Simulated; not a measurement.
Values are calculated unless marked as measured or tabulated.
The rutherfordium ion Rf2+, configuration [Rn] 5f14 6d1 7s1 (not the ground configuration).

Code: a radial shooting solver on a logarithmic mesh with Libxc functionals. Model: scalar-relativistic Kohn-Sham, PBE, spin-polarised, spherical densities, finite nucleus; open shells are filled with parallel spins first (spin-orbit coupling, left out, can overturn this in heavy ions); Fermi nuclear charge, rms radius 5.95 fm (estimated from 0.836 A^(1/3) + 0.57 fm).

Energy parts (hartree):
part                       energy
total                 -38460.1236
kinetic                48101.7252
electron-nucleus      -99938.0532
Hartree                13968.3547
exchange-correlation    -592.1503

Orbitals (lengths in bohr, moments of r in powers of bohr; r(max) is where P^2 peaks):
| orbital | occ. | eigenvalue (hartree) | r(max) | <r> |
|---|---|---|---|---|
| 1s up | 1 | -5793.983 | 0.006353 | 0.01124 |
| 1s down | 1 | -5793.983 | 0.006353 | 0.01124 |
| 2s up | 1 | -1139.087 | 0.03947 | 0.04712 |
| 2s down | 1 | -1139.086 | 0.03947 | 0.04712 |
| 2p up | 3 | -897.7507 | 0.03521 | 0.04576 |
| 2p down | 3 | -897.7499 | 0.03521 | 0.04576 |
| 3s up | 1 | -298.9585 | 0.1129 | 0.1222 |
| 3s down | 1 | -298.9583 | 0.1129 | 0.1222 |
| 3p up | 3 | -233.7364 | 0.1190 | 0.1295 |
| 3p down | 3 | -233.7362 | 0.1190 | 0.1295 |
| 3d up | 5 | -187.6544 | 0.09804 | 0.1187 |
| 3d down | 5 | -187.6539 | 0.09804 | 0.1187 |
| 4s up | 1 | -81.91962 | 0.2503 | 0.2615 |
| 4s down | 1 | -81.91888 | 0.2503 | 0.2615 |
| 4p up | 3 | -60.73361 | 0.2739 | 0.2876 |
| 4p down | 3 | -60.73285 | 0.2739 | 0.2876 |
| 4d up | 5 | -43.16786 | 0.2764 | 0.2969 |
| 4d down | 5 | -43.16697 | 0.2764 | 0.2969 |
| 4f up | 7 | -25.87080 | 0.2350 | 0.2850 |
| 4f down | 7 | -25.87003 | 0.2350 | 0.2850 |
| 5s up | 1 | -19.86677 | 0.5051 | 0.5253 |
| 5s down | 1 | -19.86537 | 0.5051 | 0.5253 |
| 5p up | 3 | -12.98954 | 0.5695 | 0.5998 |
| 5p down | 3 | -12.98837 | 0.5695 | 0.5998 |
| 5d up | 5 | -6.85374 | 0.6317 | 0.6881 |
| 5d down | 5 | -6.85233 | 0.6317 | 0.6880 |
| 6s up | 1 | -3.46431 | 1.046 | 1.141 |
| 6s down | 1 | -3.45391 | 1.046 | 1.138 |
| 6p up | 3 | -1.85655 | 1.282 | 1.452 |
| 6p down | 3 | -1.83230 | 1.278 | 1.442 |
| 5f up | 7 | -1.26962 | 0.7415 | 0.9404 |
| 5f down | 7 | -1.26309 | 0.7411 | 0.9350 |
| 7s up | 1 | -0.73961 | 2.559 | 2.851 |
| 7s down | 0 | -0.68070 | 2.555 | 2.836 |
| 6d up | 1 | -0.64999 | 1.849 | 2.283 |
| 6d down | 0 | -0.59999 | 1.816 | 2.247 |

The highest occupied level is 6d up at -17.687 eV. The configuration is held as typed, so some empty levels lie below it. The spin density at the nucleus is 683.1 e/bohr^3 (1s 2.2, 2s -0.4, 3s 0.8, 4s 0.3, 5s 1.2, 6s -31.9, 7s 710.9). Spin moment in Bohr magnetons: 2. The electron density at the nucleus is 1.951e+07 e/bohr^3 (large components only). The density falls to 0.001 e/bohr^3 at r = 4.09 bohr.

Time and hardware: the calculation behind this took 0.32 s (wall time) on one thread (processor not recorded).
